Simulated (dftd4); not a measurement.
Cl4F2In2, singlet, geometry from GFN2-xTB (such geometries of metal compounds can be far from the true shape); D4 for tpssh (dftd4).

Here is a job for dftd4.
```
$ dftd4 mol.xyz --func tpssh --charge 0 --json dftd4.json --noedisp --property

# file mol.xyz
8

In     1.75831238    -0.00995828    -0.01156671
In    -1.75831238     0.00995828     0.01156671
F      0.00783314     1.39007443    -0.00602062
Cl     2.46167576    -0.00458415     2.14435383
Cl     2.43314645    -0.02313790    -2.17655345
F     -0.00783314    -1.39007443     0.00602062
Cl    -2.43314645     0.02313790     2.17655345
Cl    -2.46167576     0.00458415    -2.14435383
```

What the program printed (banner, timings and long lists left out):

```
                    ____  _____ _____     ____  _  _
      -------------|  _ \|  ___|_   _|---|  _ \| || |------------
     |             | | | | |_    | | ___ | | | | || |_           |
     |             | |_| |  _|   | ||___|| |_| |__   _|          |
     |             |____/|_|     |_|     |____/   |_|            |
     |             ===================================           |
     |            E. Caldeweyher, S. Ehlert & S. Grimme          |
     |          Mulliken Center for Theoretical Chemistry        |
     |                    University of Bonn                     |
      -----------------------------------------------------------

Rational (Becke-Johnson) damping: tpssh-D4-ATM
---------------------
  s6         1.0000
  s8         1.8590
  s9         1.0000
  a1         0.4429
  a2         4.6023
 alp        16.0000
--------------------

Atomic data, radii in Ångström:
------------------------------------------------------
   Z          R(cov)      r4/r2   hardness         EN
------------------------------------------------------
  49 In       1.7067     3.7153     0.2878     1.7800
   9 F        0.8533     1.2638     0.6693     3.9800
  17 Cl       1.3200     1.9735     0.4312     3.1600
------------------------------------------------------

Atomic reference systems (in atomic units):
----------------------------------------------------------------------------
   Z        #      CN     q+Z       C6(AA)   #      CN     q+Z       C6(AA)
----------------------------------------------------------------------------
  49 In     1  0.0000 21.0000     775.8850   2  0.8872 21.0639     675.5841
            3  1.7850 21.1081     409.7734   4  2.7042 21.1417     286.6101
   9 F      1  0.0000  9.0000       9.7374   2  0.7408  8.7523      11.7796
  17 Cl     1  0.0000 17.0000      92.6806   2  0.8444 16.8495     101.8771
----------------------------------------------------------------------------

Atomic properties (in atomic units):
----------------------------------------------------------------------------
     #    Z              CN          q      C6(AA)        C8(AA)   alpha(0)
----------------------------------------------------------------------------
     1   49 In       3.1982     0.6039    266.0742    39345.9023    30.6620
     2   49 In       3.1982     0.6039    266.0742    39345.9023    30.6620
     3    9 F        1.2545    -0.2621     11.9363      204.2458     3.9786
     4   17 Cl       0.7884    -0.1709    102.3991     4272.4535    15.4674
     5   17 Cl       0.7884    -0.1709    102.3991     4272.4535    15.4674
     6    9 F        1.2545    -0.2621     11.9363      204.2458     3.9786
     7   17 Cl       0.7884    -0.1709    102.3991     4272.4535    15.4674
     8   17 Cl       0.7884    -0.1709    102.3991     4272.4535    15.4674
----------------------------------------------------------------------------

Molecular properties (in atomic units):
----------------------------------------
 molecular C6                6299.5736
 molecular C8              465808.9118
----------------------------------------

Dispersion energy:      -1.5125742953954E-02 Eh

[Info] JSON dump of results written to 'dftd4.json'
```
